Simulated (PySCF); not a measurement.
CH$_{8}$F$_{2}$Si$_{3}$: full NMR table

* Formula: CH8F2Si3
* SMILES: FC(F)[SiH]([SiH3])[SiH3]
* Point group of the computed structure: C1
* Degrees of unsaturation: 0
* Carbon signals: 1
* Proton signals: 3

Atoms are numbered as in `[F:1][CH:2]([F:3])[SiH:4]([SiH3:5])[SiH3:6]`. Hydrogens are named by the atom that carries them.

[PySCF 2.14.0 with density-fitted response routines: coordinates at the GFN2-xTB level; NMR shieldings at PBE0/pcSseg-1/GIAO; fast rotation and ring inversion assumed for equivalent nuclei; one computed conformer; no solvent; relativity neglected]

δ = σ(ref) − σ, references computed at the same level: TMS for 1H, 13C, 29Si; CFCl3 for 19F.

| carbon | δC, type | δH (multiplicity) | HMBC from (2–3 bonds) | span of the C tensor (ppm) |
| --- | --- | --- | --- | --- |
| C2 | 129.7, CH | 6.73 (m) | H(Si4), H(Si5)/H(Si6) | 42 |

Other nuclei:
```
        atoms  nucleus                              environment  δ (ppm)  σ (ppm)
       H(Si4)       1H  hydrogen on a silicon bonded to C, 2 Si     4.00    27.72
H(Si5)/H(Si6)       1H       hydrogen on a silicon bonded to Si     3.65    28.07
        F1/F3      19F                  fluorine of a CF2 group   -136.5    307.5
          Si4     29Si             silicon bonded to C, 2 Si, H    -76.9    426.1
      Si5/Si6     29Si                silicon bonded to Si, 3 H   -116.0    465.1
```

- δC 129.7: sp3 CH bonded to 2 F and Si; 2 electronegative neighbours deshield it.
- δH 6.73: hydrogen on an sp3 CH bonded to 2 F and Si; its carbon carries F, an electronegative neighbour.
- δH 4.00: hydrogen on a silicon bonded to C, 2 Si.
- δH 3.65: hydrogen on a silicon bonded to Si.

Splittings by 19F in the carbon and heteronuclear signals aren't shown, as no couplings were computed. Shifts are as computed. Against solution values, carbons near 30 ppm lie about +3 ppm off and those near 130 ppm about +5 ppm. Of 1211 compounds with measured shifts, 218 miss one by over three times the rms of a fit or turn the order of signals round; such compounds aren't used in these exercises. Unscaled 19F shifts against computed CFCl3 carry errors that often reach 10 to 50 ppm. Multiplicities follow the n + 1 count of equivalent neighbours, as no J values were calculated; m marks all less simple cases, F and P coupling included.

Cost: the PBE0/pcSseg-1 NMR shielding run behind this (14 atoms in its input) took 35 s on one thread of Arm Neoverse N1, with a peak memory of 0.75 GiB. The host was shared with other jobs, which can slow a run.
